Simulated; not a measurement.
Cm4+, 92 electrons, occupied as [Rn] 5f6 (the NIST ground configuration). Method: Dirac Kohn-Sham, PBEsol, spin-unpolarised, spherical densities, point nucleus; open shells are shared between the two j in proportion to 2j + 1; computed with a radial shooting solver on a logarithmic mesh with Libxc functionals.

X-ray form factor f0, the Fourier transform of the density (f0(0) = 92):

sin(theta)/lambda (1/angstrom),f0 (electrons)
0.05,91.162
0.1,88.785
0.15,85.238
0.2,80.993
0.25,76.500
0.3,72.095
0.4,64.226
0.5,57.781
0.6,52.446
0.8,43.933
1,37.426
1.25,31.161
1.5,26.168
2,18.997

The run behind this took 0.31 s of wall time on one thread (processor not recorded).
